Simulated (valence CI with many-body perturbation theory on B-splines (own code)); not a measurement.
The numbers below are computed, except where a source is named.
**Ac LI: magnetic and hyperfine properties of the levels**

Level of theory: configuration interaction combined with many-body perturbation theory (CI+MBPT): three valence electrons over a frozen Dirac-Fock core [Kr], radial functions for each j: 7 s, 7 p, 8 d, 6 f, 4 g, 1 h, with the one-electron correlation potential Σ1 (screened to all orders), the two-electron term Σ2, the three-electron term Σ3, Breit, model QED; selected single and double excitations, second order for the rest, scaled by the run's own slope (own B-spline code, finite nucleus).

No measured spectrum was set against this ion. As an estimate, large intervals hold to a few tenths of a per cent, small ones and those within an open d or f shell to about a per cent. The list stops below the first excitations out of the core.

A/g_I is the dipole constant over the nuclear g factor μ/I (μ in nuclear magnetons, uniformly magnetised nucleus), B/Q the quadrupole constant per barn. Both hold the static response of the core; the bare values leave it out. Large factors of s and p1/2 electrons are usually good to 5 to 10 %; those of open d and f shells near neutrality can be off by tens of per cent, and small factors of p3/2, d and f electrons come from cancelling terms and can be off by a factor of two or in sign, in half-filled shells by more. B is blank for J = 1/2, where it vanishes, and for nearly pure S terms. Energies count from the lowest level.

Levels are named by their leading jj configuration (3d3/2^4 stands for four electrons in 3d with j = 3/2), which in mixed levels can hold well under half, so a name can repeat and another be missing. Letters in brackets count levels of one name in rising energy.

| Level | E (cm⁻¹) | g | A/g_I (MHz) | A/g_I bare | B/Q (MHz/b) | B/Q bare |
| --- | --- | --- | --- | --- | --- | --- |
| (4d3/2^3) J=3/2 | 0 | 0.742 | 60100 | 58500 | -41400 | -40200 |
| (4d3/2^2 4d5/2) J=5/2 [a] | 363720 | 1.059 | 33300 | 33200 | -22100 | -21500 |
| (4d3/2^2 4d5/2) J=3/2 | 386460 | 1.163 | 26300 | 26700 | -6300 | -6080 |
| (4d3/2^2 4d5/2) J=9/2 | 407250 | 1.030 | 38000 | 37800 | 45400 | 43700 |
| (4d3/2^2 4d5/2) J=7/2 | 407690 | 1.035 | 36900 | 36600 | 17900 | 17200 |
| (4d3/2^2 4d5/2) J=1/2 | 409260 | 1.794 | -29800 | -26400 |  |  |
| (4d3/2^2 4d5/2) J=5/2 [b] | 504880 | 1.219 | 22000 | 22600 | 70400 | 68000 |
| (4d3/2 4d5/2^2) J=7/2 [a] | 763660 | 1.133 | 25900 | 26200 | -7350 | -7190 |
| (4d3/2 4d5/2^2) J=9/2 | 785340 | 1.132 | 28000 | 28200 | 10700 | 10100 |
| (4d3/2 4d5/2^2) J=3/2 [a] | 802150 | 1.104 | 32000 | 32100 | -38900 | -37700 |
| (4d3/2 4d5/2^2) J=1/2 | 814760 | 1.529 | -14600 | -12500 |  |  |
| (4d3/2 4d5/2^2) J=5/2 [a] | 816970 | 1.321 | 7050 | 8170 | 44800 | 43300 |
| (4d3/2 4d5/2^2) J=11/2 | 824410 | 1.084 | 31900 | 31900 | 82800 | 80100 |
| (4d3/2 4d5/2^2) J=5/2 [b] | 857340 | 1.081 | 34400 | 34400 | -16200 | -15600 |
| (4d3/2 4d5/2^2) J=7/2 [b] | 858020 | 1.081 | 33200 | 33200 | 16800 | 16400 |
| (4d3/2 4d5/2^2) J=3/2 [b] | 940170 | 0.862 | 54900 | 53900 | 54800 | 53100 |
| (4d5/2^3) J=9/2 | 1184700 | 1.171 | 22200 | 22600 | 4140 | 4020 |
| (4d5/2^3) J=3/2 | 1236900 | 1.160 | 22700 | 23100 | 1830 | 1740 |
| (4d5/2^3) J=5/2 | 1278400 | 1.173 | 22200 | 22600 | 3850 | 3730 |

**Question.** Take the isotope of mass number 227, with I = 3/2, μ = 1.1 μN and Q = 1.74 b. What is the hyperfine structure of (4d3/2^2 4d5/2) J=1/2?

**Answer.** From the table A = -21900 MHz. Shifts from the centre of gravity in MHz: F = 1: 27400, F = 2: -16400.

Cost: the run behind this took 32 s of wall time on one thread of Intel Xeon at 2.3 GHz. The host was shared with other jobs, which can slow a run.
